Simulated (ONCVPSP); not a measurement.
francium: ONCV pseudisation with LDA (Perdew-Wang 92), scalar-relativistic reference atom.

Input for ONCVPSP 4.0.1:

```
# ATOM AND REFERENCE CONFIGURATION
# atsym  z   nc   nv     iexc    psfile
  Fr 87.00   13    3  -001012      upf
#
#   n    l    f
    1    0    2.00
    2    0    2.00
    2    1    6.00
    3    0    2.00
    3    1    6.00
    3    2   10.00
    4    0    2.00
    4    1    6.00
    4    2   10.00
    4    3   14.00
    5    0    2.00
    5    1    6.00
    5    2   10.00
    6    0    2.00
    6    1    6.00
    7    0    1.00
#
# PSEUDOPOTENTIAL AND OPTIMIZATION
# lmax
    3
#
#   l,   rc,      ep,       ncon, nbas, qcut
    0    2.35    0.00    4    8    6.80
    1    2.25    0.00    4    9    3.90
    2    2.55    0.20    4    8    3.80
    3    2.35    0.43    5    9    4.20
#
# LOCAL POTENTIAL
# lloc, lpopt,  rc(5),   dvloc0
    4    5    1.85    1.00
#
# VANDERBILT-KLEINMAN-BYLANDER PROJECTORs
# l, nproj, debl
    0    2    1.40
    1    2    3.00
    2    2    2.40
    3    2    3.10
#
# MODEL CORE CHARGE
# icmod, fcfact, rcfact
    1    0.45    0.00
#
# LOG DERIVATIVE ANALYSIS
# epsh1, epsh2, depsh
   -3.00    5.00    0.02
#
# OUTPUT GRID
# rlmax, drl
    6.00    0.01
#
# TEST CONFIGURATIONS
# ncnf
    4
# nvcnf
#   n    l    f
    3
    6    0    2.00
    6    1    6.00
    7    0    0.00
#
    3
    6    0    2.00
    6    1    6.00
    7    0    0.50
#
    4
    6    0    2.00
    6    1    6.00
    7    0    0.00
    7    1    1.00
#
    3
    6    0    2.00
    6    1    5.00
    7    0    1.00
#
```

Command:

```bash
oncvpsp.x < Fr.dat > Fr.out
```

The program printed (shortened: citation, most of the input echo, consistency checks and plot data are left out):

```
ONCVPSP  (Optimized Norm-Conservinng Vanderbilt PSeudopotential)
scalar-relativistic version 4.0.1

#   n    l    f        energy (Ha)
    1    0    2.00    -3.7242920E+03
    2    0    2.00    -6.8135802E+02
    2    1    6.00    -5.7592486E+02
    3    0    2.00    -1.6805730E+02
    3    1    6.00    -1.3836075E+02
    3    2   10.00    -1.1039120E+02
    4    0    2.00    -4.0627987E+01
    4    1    6.00    -3.0910567E+01
    4    2   10.00    -2.0401373E+01
    4    3   14.00    -8.9849141E+00
    5    0    2.00    -8.1556516E+00
    5    1    6.00    -5.2759525E+00
    5    2   10.00    -2.1205167E+00
    6    0    2.00    -1.0546508E+00
    6    1    6.00    -4.5346187E-01
    7    0    1.00    -8.5764143E-02

Reference configufation results
  iterations    24
  all-electron total energy (Ha)   -2.42460945D+04

Begin loop to  construct optimized pseudo wave functions
and semi-local pseudopoentials for all angular momenta

Calculating optimized projector #   1

 for l=   0

    Fraction of norm inside rc  0.852784
    Optimizing pswf for qcut=   6.81 a_B^-1,  ecut=  23.18 Ha
    Residual kinetic energy error=  1.43D-08 Ha
 ERROR pspot:  first pseudo wave function has node,          program will stop
 ERROR pspot: try changing psp parameters for this l
```

The run stopped because the optimised pseudo-wave of the first projector has a node, so the radial equation cannot be inverted for a potential.

The run took about 0.29 s on one core of a shared server CPU.
